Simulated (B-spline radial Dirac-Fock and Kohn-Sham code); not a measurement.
**Fm⁸⁶⁺: eigenvalues, ΔSCF and the reference**

System: fermium as Fm⁸⁶⁺, configuration [Ne] 3s2 3p2.

The density-functional columns are spherical, spin-unpolarised Dirac-Kohn-Sham results without Breit or QED terms: −ε is minus the orbital energy of the initial state and ΔSCF the difference of two total energies. The reference in the last column comes from multi-electron Dirac-Fock with separately optimised hole states, Breit and Lamb-shift corrections added in first order. All numbers are from an atomic code on a B-spline grid, in eV; a selection of levels is shown. The Kohn-Sham columns are given as differences from the reference. For the 1s level of heavy atoms much of the gap between ΔSCF and the reference is the Breit and QED part, -977.1 eV here; for other levels the error of the functional can be larger.

```
level  LDA −ε − DF  LDA ΔSCF − DF  Dirac-Fock
   1s        +26.2         +990.7    150870.4
   2s       -214.2          +23.3     36077.4
2p1/2       -105.1         +194.7     35236.2
2p3/2       -166.6          +66.0     29321.5
   3s        -55.0          +40.1     14482.2
   3p        -64.3          +29.5     13127.2
```

Values without a named source are computed, but for edge energies of neutral atoms, which are taken from tables.
